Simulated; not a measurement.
Consider the redistribution: `O[SiH2]C#C[SiH2]O` + `N[C](O)(F)[GeH3]` → `NC(O)(F)[SiH2]O` + `O[SiH2]C#[C][GeH3]`.

Isolated molecules relaxed with PBE0-D4/def2-TZVP; ΔE leaves out vibrations. CCSD(T)/CBS adds triple-zeta CCSD(T) − MP2 to the extrapolated MP2 energy (def2 sets, frozen cores). DFT in def2-TZVPP. B3LYP here is the variant with VWN-RPA as its local correlation; programs differ in this. For Ge outer-core shells are correlated without core-valence functions, which leaves a few kJ/mol of doubt a bond. Scalar relativity is left out up to krypton. Each species was taken in one conformer, which may not be the lowest.

**Question.** Is it downhill or uphill in electronic energy at CCSD(T)/CBS, and by how much? (Estimate.)

**Answer.** The calculation gave: Uphill: ΔE = +1.3 kcal/mol.

**Question.** What do these levels give: PBE0-D4, ωB97X-V, r2SCAN, PBE0, B3LYP, HF/def2-TZVPP, MP2/def2-TZVPP, SCS-MP2/def2-TZVPP, CCSD/def2-TZVPP, HF/def2-QZVPP, HF/CBS(def2), CCSD/CBS(def2)? (Best estimate.)

**Answer.** The calculation gave: PBE0-D4 1.1, ωB97X-V 0.7, r2SCAN 1.4, PBE0 1.2, B3LYP 1.8, HF/def2-TZVPP 1.2, MP2/def2-TZVPP 1.1, SCS-MP2/def2-TZVPP 1.0, CCSD/def2-TZVPP 0.9, HF/def2-QZVPP 1.3, HF/CBS(def2) 1.3, CCSD/CBS(def2) 1.4 kcal/mol.

Largest T1 diagnostic among the species: 0.012.

Wall times of runs on species here (11 to 12 atoms): PBE0-D4/def2-TZVPP single point (4 runs), 2.9 to 8 s each; CCSD(T)/def2-TZVPP single point (4 runs), 2.5 to 7.6 min each. They ran on 4 threads of various Arm Neoverse and Intel Xeon processors (where recorded). Some hosts were shared, and the program was a development build.
